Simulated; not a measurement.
Reactions of AlH5SSi, SMILES `[SiH3][AlH][SH]`.

Computed with an electronic-structure code on PBE0-D4/def2-TZVP structures; ΔE is electronic, products minus reactants. CBS: MP2 limit from def2 TZ/QZ plus the TZ coupled-cluster correction, frozen cores. This one scheme is used for every species. Double bonds are as drawn, so ΔE can hold a change between cis and trans. DFT in def2-TZVPP. For Br outer-core shells are correlated without core-valence functions, which leaves a few kJ/mol of doubt a bond. Scalar relativity is left out up to krypton. One conformer a species, not always the lowest.

```csv
reaction,PBE-D4 (kJ/mol),ωB97M-V (kJ/mol)
`[SiH3][AlH][SH]` → `[AlH2][SiH2]S`,73,72
`[SiH3][AlH][SH]` + `OC1=CC1` → `[SiH3]OC1=CC1` + `[AlH2][SH]`,-48,-78
`[SiH3][AlH][SH]` + `C=N` → `C=[N][AlH][SiH3]` + H₂S,38,38
`[SiH3][AlH][SH]` + `NC[SiH3]` → `[SiH3]C[NH][AlH][SH]` + SiH₄,-70,-89
`[SiH3][AlH][SH]` + `N=CO` → `N=[C](O)[AlH][SH]` + SiH₄,30,14
`[SiH3][AlH][SH]` + HBr → `[SiH3][AlH][Br]` + H₂S,-40,-48
`[SiH3][AlH][SH]` + H₂S → `[SH][AlH][SH]` + SiH₄,-96,-113
`[SiH3][AlH][SH]` + `B/C=C/CF` → `B/C=[CH]/[AlH][SiH3]` + `FCS`,149,149
`[SiH3][AlH][SH]` + HBr → `[SH][AlH][Br]` + SiH₄,-140,-164
`[SiH3][AlH][SH]` + `[CH3][Al]([SH])[Cl]` → `[SH][AlH][SH]` + `[CH3][Al]([SiH3])[Cl]`,5,5
```

Give the CCSD(T)/CBS values in the same order. (Best estimate.)

Computed: 73, -74, 41, -86, 19, -48, -109, 148, -161, 5 kJ/mol.

Largest T1 diagnostic: 0.015, for `C=[N][AlH][SiH3]`.

Wall-clock times of runs on species here (2 to 13 atoms): PBE0-D4/def2-TZVPP single point (22 runs), 0.25 to 7 s each on 2 to 4 threads; PBE0-D4/def2-TZVP vibrational analysis (17 runs), 2.9 s to 2.3 min each on 2 threads. They ran on various AMD EPYC, Arm Neoverse and Intel Xeon processors (where recorded). Some hosts were shared, so the times are rough. The program was a development build.
